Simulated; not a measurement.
Results of a calculation; reference values are marked as such.
Species: Bk3+. Configuration: [Rn] 5f7 6d1 (not the ground configuration). Code: a radial shooting solver on a logarithmic mesh with Libxc functionals. Model: scalar-relativistic Kohn-Sham, BLYP, spin-polarised, spherical densities, finite nucleus; open shells are filled with parallel spins first (spin-orbit coupling, left out, can overturn this in heavy ions); Fermi nuclear charge, rms radius 5.82 fm (estimated from 0.836 A^(1/3) + 0.57 fm).

Normalised radial functions P(r) = r R(r), r in bohr:

```
   r/bohr * 5d down (the largest magnitude, 1.13, reaches the edge; | marks zero)
0.0009496                             *
  0.00151                             *
 0.002383                             *
 0.003759                             *
 0.005931                             *
 0.009433                             *
  0.01488                             |*
  0.02348                             | *
  0.03705                             |     *
  0.05845                             |          *
  0.09297                             |           *
   0.1467                             *
   0.2314            *                |
   0.3651                        *    |
   0.5807                             |                          *
   0.9162                             |                         *
    1.446                             |       *
    2.281                             |*
    3.627                             *
    5.723                             *
```

5d down: eigenvalue -153.12 eV, 2 radial nodes at r = 0.145, 0.391 bohr, <r> = 0.784 bohr, 90 % of the charge inside 1.14 bohr.

Run time: the calculation behind this needed 0.37 s on one thread (processor not recorded).
